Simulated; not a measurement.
The nuclear charge of the einsteinium ion Es2+ is varied continuously with 97 electrons held in [Rn] 5f11. Method: non-relativistic Kohn-Sham, PBE, spin-polarised, spherical densities, point nucleus; open shells are filled with parallel spins first (spin-orbit coupling, left out, can overturn this in heavy ions); relativity is left out, which matters for an element this heavy; computed with a radial shooting solver on a logarithmic mesh with Libxc functionals. By the Hellmann-Feynman theorem dE/dZ = E(electron-nucleus)/Z, the electronic potential at the nucleus.

Z     E (hartree)  E(electron-nucleus)/Z (hartree)  HOMO  e(HOMO) (eV)  <r> HOMO (bohr)
98.6  -30257.2249                         -728.003    5f       -18.538            1.089
98.8  -30403.0183                         -729.931    5f       -21.667            1.072
99    -30549.1971                         -731.857    5f       -24.888            1.057
99.2  -30695.7610                         -733.781    5f       -28.198            1.043
99.4  -30842.7096                         -735.704    5f       -31.592            1.029
99.6  -30990.0427                         -737.626    5f       -35.069            1.016
99.8  -31137.7599                         -739.546    5f       -38.627            1.004
100   -31285.8612                         -741.466    5f       -42.263           0.9924

The central difference of E at Z = 99 is -731.857 hartree, to compare with the third column; the second derivative is -9.63 hartree.

Cost: 8 timed runs behind this needed 0.25 to 0.28 s of wall time each (median 0.26 s), on one thread (processor not recorded).
